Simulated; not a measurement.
An input meant for Ti(NMe2)4 (C8H24N4Ti) (charge 0, singlet).

```yaml
crystal:
  periodic: [false, false, false]
  atoms:
    - {symbol: Ti, position_ang: [-0.000017, 0.000022, -0.000047]}
    - {symbol: N, position_ang: [-0.072361, -0.053559, 1.908786]}
    - {symbol: C, position_ang: [0.257021, 1.159859, 2.621951]}
    - {symbol: C, position_ang: [-0.501304, -1.125151, 2.771329]}
    - {symbol: H, position_ang: [-0.599066, 1.539976, 3.222235]}
    - {symbol: H, position_ang: [0.546998, 1.959416, 1.916286]}
    - {symbol: H, position_ang: [1.104918, 1.013284, 3.325227]}
    - {symbol: H, position_ang: [-0.764050, -2.016482, 2.179981]}
    - {symbol: H, position_ang: [0.288888, -1.416698, 3.496163]}
    - {symbol: H, position_ang: [-1.395688, -0.843548, 3.370158]}
    - {symbol: N, position_ang: [1.825139, -0.039744, -0.564796]}
    - {symbol: C, position_ang: [2.086561, -0.358773, -1.950209]}
    - {symbol: C, position_ang: [3.022392, 0.119122, 0.221078]}
    - {symbol: H, position_ang: [2.651214, 0.448329, -2.464762]}
    - {symbol: H, position_ang: [1.139742, -0.503333, -2.501562]}
    - {symbol: H, position_ang: [2.682298, -1.291761, -2.061356]}
    - {symbol: H, position_ang: [2.770228, 0.335533, 1.271208]}
    - {symbol: H, position_ang: [3.651957, -0.798112, 0.208814]}
    - {symbol: H, position_ang: [3.659420, 0.948197, -0.155240]}
    - {symbol: N, position_ang: [-0.822942, 1.604161, -0.633513]}
    - {symbol: C, position_ang: [-2.077452, 1.992283, -0.029316]}
    - {symbol: C, position_ang: [-0.328085, 2.562188, -1.589330]}
    - {symbol: H, position_ang: [-2.007715, 2.973448, 0.490463]}
    - {symbol: H, position_ang: [-2.397212, 1.243935, 0.718402]}
    - {symbol: H, position_ang: [-2.892035, 2.081513, -0.779984]}
    - {symbol: H, position_ang: [0.639238, 2.233798, -2.001213]}
    - {symbol: H, position_ang: [-1.030924, 2.702998, -2.438434]}
    - {symbol: H, position_ang: [-0.175470, 3.564678, -1.131568]}
    - {symbol: N, position_ang: [-0.929808, -1.510748, -0.710560]}
    - {symbol: C, position_ang: [-2.192772, -1.556303, -1.402751]}
    - {symbol: C, position_ang: [-0.266344, -2.793206, -0.642757]}
    - {symbol: H, position_ang: [-2.080996, -1.923450, -2.447033]}
    - {symbol: H, position_ang: [-2.645008, -0.553058, -1.449459]}
    - {symbol: H, position_ang: [-2.916748, -2.234502, -0.902063]}
    - {symbol: H, position_ang: [0.710125, -2.699702, -0.133737]}
    - {symbol: H, position_ang: [-0.863991, -3.542854, -0.080746]}
    - {symbol: H, position_ang: [-0.076161, -3.221746, -1.651665]}
basis:
  gaussian: {orbitals: def2-SVP, final_grid: {core_spheres: 20, valence_spheres: 16, degree: 47}}
magnetization: {spin_polarized: true, initial_magnetization: 4}
hamiltonian: {xc: {name: r2SCAN0}}
output: {forces: true}
```

```sh
$ dft run in.yaml --threads 2 --pin off --events-out ev --progress --plain --max-ram 22528MiB --backend cuda --devices 0, --max-vram 18GiB
```

Output, abridged:

```
Functional definition: r2SCAN0
3346 factors; integrals over basis functions are off by at most 1.5e-3 eV
mean field evaluation 1: about -37712.6968 eV, gradient 6.0e1 eV
mean field evaluation 2: about -37672.7024 eV, gradient 9.9e1 eV
mean field evaluation 4: about -37730.7853 eV, gradient 1.3e1 eV
mean field evaluation 8: about -37731.6543 eV, gradient 1.7e-1 eV
mean field evaluation 16: about -37732.4894 eV, gradient 1.7e-2 eV
mean field evaluation 32: about -37732.4894 eV, gradient 2.1e-5 eV
mean field evaluation 64: about -37732.2282 eV, gradient 5.9e0 eV
mean field evaluation 96: about -37731.3691 eV, gradient 1.3e1 eV
mean field evaluation 128: about -37732.4357 eV, gradient 7.4e-1 eV
mean field -37732.48939517 eV, -1386.6434092725 hartree, gradient 2.7e-6 eV, S^2 6.024171; 10 other end points of the search recorded, 0 dependent functions left out
reference -37732.48941170 eV, -1386.6434098802 hartree; 63, 59 occupied and 256, 260 virtual orbitals, 3346 factors
Total energy: -37732.48941170 eV, -1386.6434098802 hartree
Atom 0 at    -0.000017     0.000022    -0.000047 Å, force     0.005295     0.001223     0.001969 eV/Å
Atom 1 at    -0.072361    -0.053559     1.908786 Å, force    -0.650468     0.435976     4.095870 eV/Å
Atom 2 at     0.257021     1.159859     2.621951 Å, force     0.151174    -0.432208     0.000344 eV/Å
Atom 3 at    -0.501304    -1.125151     2.771329 Å, force     0.223639     0.349988    -0.162243 eV/Å
Atom 4 at    -0.599066     1.539976     3.222235 Å, force     0.129697    -0.033846    -0.101145 eV/Å
Atom 5 at     0.546998     1.959416     1.916286 Å, force    -0.103473    -0.209326     0.099352 eV/Å
Atom 6 at     1.104918     1.013284     3.325227 Å, force    -0.136961     0.026145     0.084092 eV/Å
Atom 7 at    -0.764050    -2.016482     2.179981 Å, force     0.055770     0.177526     0.045556 eV/Å
Atom 8 at     0.288888    -1.416698     3.496163 Å, force    -0.122735     0.023290     0.003941 eV/Å
Atom 9 at    -1.395688    -0.843548     3.370158 Å, force     0.180913    -0.036240    -0.040340 eV/Å
Atom 10 at     1.825139    -0.039744    -0.564796 Å, force     3.835472    -0.788179    -1.430158 eV/Å
Atom 11 at     2.086561    -0.358773    -1.950209 Å, force     0.101960     0.346277     0.282963 eV/Å
Atom 12 at     3.022392     0.119122     0.221078 Å, force    -0.293045     0.019915    -0.336237 eV/Å
Atom 13 at     2.651214     0.448329    -2.464762 Å, force     0.094215    -0.131996     0.014211 eV/Å
Atom 14 at     1.139742    -0.503333    -2.501562 Å, force     0.171951     0.014132     0.185748 eV/Å
Atom 15 at     2.682298    -1.291761    -2.061356 Å, force    -0.106802     0.129455     0.000544 eV/Å
Atom 16 at     2.770228     0.335533     1.271208 Å, force    -0.018219    -0.039905    -0.186314 eV/Å
Atom 17 at     3.651957    -0.798112     0.208814 Å, force    -0.057018     0.174950    -0.041532 eV/Å
Atom 18 at     3.659420     0.948197    -0.155240 Å, force     0.017352    -0.117977     0.037340 eV/Å
Atom 19 at    -0.822942     1.604161    -0.633513 Å, force    -1.753985     3.725202    -0.675812 eV/Å
Atom 20 at    -2.077452     1.992283    -0.029316 Å, force     0.147249    -0.084492    -0.425203 eV/Å
Atom 21 at    -0.328085     2.562188    -1.589330 Å, force    -0.273112    -0.263283     0.233865 eV/Å
Atom 22 at    -2.007715     2.973448     0.490463 Å, force    -0.019308    -0.157281    -0.056116 eV/Å
Atom 23 at    -2.397212     1.243935     0.718402 Å, force     0.142552     0.141926    -0.154858 eV/Å
Atom 24 at    -2.892035     2.081513    -0.779984 Å, force     0.036764     0.147442     0.058598 eV/Å
Atom 25 at     0.639238     2.233798    -2.001213 Å, force    -0.160872     0.004180     0.104227 eV/Å
Atom 26 at    -1.030924     2.702998    -2.438434 Å, force     0.066625     0.073424     0.076071 eV/Å
Atom 27 at    -0.175470     3.564678    -1.131568 Å, force    -0.081078    -0.136906    -0.102018 eV/Å
Atom 28 at    -0.929808    -1.510748    -0.710560 Å, force    -1.437367    -3.374014    -1.992903 eV/Å
Atom 29 at    -2.192772    -1.556303    -1.402751 Å, force     0.341637    -0.106485     0.264076 eV/Å
Atom 30 at    -0.266344    -2.793206    -0.642757 Å, force    -0.399311     0.169905     0.143338 eV/Å
Atom 31 at    -2.080996    -1.923450    -2.447033 Å, force    -0.042264    -0.002024     0.184322 eV/Å
Atom 32 at    -2.645008    -0.553058    -1.449459 Å, force     0.123733    -0.141924     0.036961 eV/Å
Atom 33 at    -2.916748    -2.234502    -0.902063 Å, force     0.039104     0.021064    -0.116807 eV/Å
Atom 34 at     0.710125    -2.699702    -0.133737 Å, force    -0.211101     0.053536    -0.130640 eV/Å
Atom 35 at    -0.863991    -3.542854    -0.080746 Å, force     0.005734    -0.041249    -0.157465 eV/Å
Atom 36 at    -0.076161    -3.221746    -1.651665 Å, force    -0.003714     0.061779     0.156400 eV/Å
Dipole moment:    -0.001612    -0.000643    -0.000366 e Å
```

In this input the spin is set far too high (4 unpaired electrons typed, 0 in the singlet as meant). The run converged. The result belongs to that input, not to the species as meant.

Cost: the calculation behind this (37 atoms in its input) took 52 s (wall time) on one NVIDIA H100 GPU, with 2 threads of AMD EPYC 7R13. The host and GPU were shared with other jobs. The program was a development build.
